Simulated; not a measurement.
Born–Oppenheimer molecular dynamics of C$_{2}$H$_{5}$AlO (9 atoms, charge 0, multiplicity 1). It starts from a relaxed structure.

All numbers below come from RKS BLYP-D4/cc-pVDZ.

```json
{"ensemble": "NVT, Nosé–Hoover chain", "time step": "1 fs", "steps asked": "100", "set temperature": "1000 K", "thermostat": "time constant 1 fs, chain length 1", "seed": "954462"}
```

First frame:

```xyz
9
Properties=species:S:1:pos:R:3
O -2.110 -0.487 0.520
C -1.071 0.008 0.946
C -0.050 0.701 0.101
Al 1.063 -0.624 -0.925
H -0.799 -0.077 2.045
H -0.545 1.274 -0.716
H 0.605 1.386 0.679
H 0.879 -2.191 -0.692
H 2.116 -0.036 -1.974
```

Problem. How far do the bonds stretch over the last three quarters of this one trajectory? (Pairs bonded in most of those frames.)

Solution. 
```csv
bond,mean (Å),spread (Å),shortest,longest
O1–C2,1.227,0.040,1.16,1.30
C2–C3,1.505,0.048,1.42,1.64
C2–H5,1.144,0.044,1.07,1.23
C3–Al4,2.001,0.062,1.89,2.08
C3–H6,1.125,0.033,1.04,1.18
C3–H7,1.136,0.078,1.02,1.28
Al4–H8,1.624,0.080,1.48,1.82
Al4–H9,1.744,0.225,1.35,2.17
```

Mean temperature of the second half: 1000 K. The conserved energy wandered by up to 8.9 meV per atom (net 1.6 meV per atom), which is poor conservation. A run of 0.1 ps of so small a system gives no equilibrium averages.

The run took 2.8 min on 1 thread of Arm Neoverse V1 (shared host), peak memory 0.1 GiB.
